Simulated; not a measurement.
Start from `C[SiH2][SiH](C)F` and change one atom or group to get `C[SiH](F)[SiH2]N`.

PBE0-D4/def2-TZVP geometries, multiplicity 1. Each molecule was computed in one conformer, which needn't be the lowest.

| property | `C[SiH2][SiH](C)F` |
| --- | --- |
| HOMO energy (PBE0/def2-TZVPP) / eV | -7.74 |
| HOMO–LUMO gap (ωB97M-V/def2-TZVPP) / eV | 11.36 |
| LUMO energy (B3LYP/def2-TZVPP) / eV | -0.30 |
| HOMO–LUMO gap (B3LYP/def2-TZVPP) / eV | 7.26 |
| size of the dipole moment (B3LYP/def2-TZVPP) / D | 1.15 |
| HOMO–LUMO gap (PBE/def2-TZVPP) / eV | 5.60 |

**Question.** What does the change do to each property? (Estimate.)

**Answer.** The program gave:
| property | `C[SiH](F)[SiH2]N` | shift |
| --- | --- | --- |
| HOMO energy (PBE0/def2-TZVPP) / eV | -7.26 | 0.48 |
| HOMO–LUMO gap (ωB97M-V/def2-TZVPP) / eV | 10.68 | -0.68 |
| LUMO energy (B3LYP/def2-TZVPP) / eV | -0.61 | -0.31 |
| HOMO–LUMO gap (B3LYP/def2-TZVPP) / eV | 6.45 | -0.81 |
| size of the dipole moment (B3LYP/def2-TZVPP) / D | 2.71 | 1.56 |
| HOMO–LUMO gap (PBE/def2-TZVPP) / eV | 4.70 | -0.90 |

With PBE0 the HOMO rises by 0.48 eV and the LUMO falls by 0.30 eV, so the gap narrows by about 0.78 eV. PBE moves the HOMO by 0.62 eV and ωB97M-V by 0.36 eV. The zero-point energy changes by -27.7 kJ/mol with -3 modes. Dipoles are sizes alone; their direction can turn.

Positive LUMOs are unbound, so they and the gaps depend on the basis.

B3LYP here is the variant with VWN-RPA as its local correlation; programs differ in this.

Wall-clock times of runs on species here (13 to 14 atoms): PBE0-D4/def2-TZVPP single point (2 runs), 1.9 to 3.8 s each; B97M-V/def2-TZVPP single point (2 runs), 4.7 to 11 s each; PBE0-D4/def2-TZVP relaxation (2 runs), 13 to 53 s each; PBE0-D4/def2-TZVP vibrational analysis (2 runs), 1.8 to 3.1 min each. They ran on 4 threads of AMD EPYC 9R45 or Arm Neoverse V1 (where recorded). Some hosts were shared, so the times are rough. The program was a development build.
